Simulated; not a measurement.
The numbers below are computed, except where a source is named.
Rn VIII, 79 electrons, occupied as [Xe] 4f14 5d10 6s1 (the NIST ground configuration).

Level of theory: Dirac Kohn-Sham, BLYP, spin-unpolarised, spherical densities, finite nucleus; Fermi nuclear charge, rms radius 5.6915 fm (a radial shooting solver on a logarithmic mesh with Libxc functionals).

Energy parts (eV):
| part | energy |
|---|---|
| total | -642241.09 |
| kinetic | 760829.25 |
| electron-nucleus | -1629188.52 |
| Hartree | 237619.18 |
| exchange-correlation | -11501.00 |

Orbitals (lengths in bohr, moments of r in powers of bohr; r(max) is where P^2 peaks; r(90%) holds 90 % of the orbital's charge):
| orbital | occ. | eigenvalue (eV) | r(max) | <1/r> | r(90%) | <r^2> |
|---|---|---|---|---|---|---|
| 1s1/2 | 2 | -98452.67 | 0.009126 | 109.2 | 0.0277 | 0.0003154 |
| 2s1/2 | 2 | -17983.91 | 0.05366 | 27.24 | 0.0985 | 0.004698 |
| 2p1/2 | 2 | -17316.85 | 0.03889 | 27.21 | 0.0857 | 0.003277 |
| 2p3/2 | 4 | -14565.58 | 0.04707 | 21.08 | 0.0982 | 0.004451 |
| 3s1/2 | 2 | -4475.573 | 0.1511 | 9.968 | 0.240 | 0.03039 |
| 3p1/2 | 2 | -4170.540 | 0.1403 | 9.883 | 0.231 | 0.02747 |
| 3p3/2 | 4 | -3548.295 | 0.1568 | 8.274 | 0.255 | 0.03371 |
| 3d3/2 | 4 | -3049.175 | 0.1212 | 8.176 | 0.229 | 0.02553 |
| 3d5/2 | 6 | -2918.872 | 0.1257 | 7.830 | 0.236 | 0.02721 |
| 4s1/2 | 2 | -1132.721 | 0.3380 | 4.254 | 0.511 | 0.1436 |
| 4p1/2 | 2 | -997.8416 | 0.3347 | 4.146 | 0.517 | 0.1445 |
| 4p3/2 | 4 | -841.3510 | 0.3674 | 3.590 | 0.566 | 0.1741 |
| 4d3/2 | 4 | -622.0956 | 0.3569 | 3.402 | 0.583 | 0.1775 |
| 4d5/2 | 6 | -592.9294 | 0.3666 | 3.280 | 0.599 | 0.1874 |
| 4f5/2 | 6 | -306.6874 | 0.3184 | 2.977 | 0.634 | 0.1933 |
| 4f7/2 | 8 | -299.6328 | 0.3228 | 2.931 | 0.643 | 0.1987 |
| 5s1/2 | 2 | -286.6460 | 0.7200 | 1.827 | 1.09 | 0.6593 |
| 5p1/2 | 2 | -237.5300 | 0.7478 | 1.712 | 1.16 | 0.7338 |
| 5p3/2 | 4 | -204.4356 | 0.8210 | 1.511 | 1.27 | 0.8886 |
| 5d3/2 | 4 | -133.1793 | 0.9148 | 1.277 | 1.51 | 1.207 |
| 5d5/2 | 6 | -128.5221 | 0.9406 | 1.235 | 1.55 | 1.276 |
| 6s1/2 | 1 | -98.4305 | 1.555 | 0.7985 | 2.32 | 3.033 |
| 6p1/2 | 0 | -83.7339 | 1.691 | 0.7251 | 2.55 | 3.629 |
| 6p3/2 | 0 | -76.9706 | 1.845 | 0.6619 | 2.75 | 4.249 |
| 7s1/2 | 0 | -50.6895 | 2.995 | 0.4450 | 4.12 | 9.871 |

The highest occupied level is 6s1/2 at -98.431 eV. For comparison, the ionisation energy in NIST's Atomic Spectra Database is 102 eV (theoretical). In exact Kohn-Sham theory the highest level is minus the ionisation energy, but local and semilocal functionals leave it too shallow, through self-interaction and a potential that decays too fast; potentials with the right tail come closer. The density falls to 0.001 e/bohr^3 at r = 2.80 bohr. The electron density at the nucleus is 3.761e+06 e/bohr^3. Summed over all electrons, <r^2> = 28.27 bohr^2, which gives a Langevin (diamagnetic) susceptibility term of -22.4 x 10^-6 cm^3/mol.

Beside tabulated values, note that spin-unpolarised runs miss the spin-polarisation part of the exchange energy of open shells.

Time and hardware: the run behind this took 0.15 s (wall time) on one thread (processor not recorded).
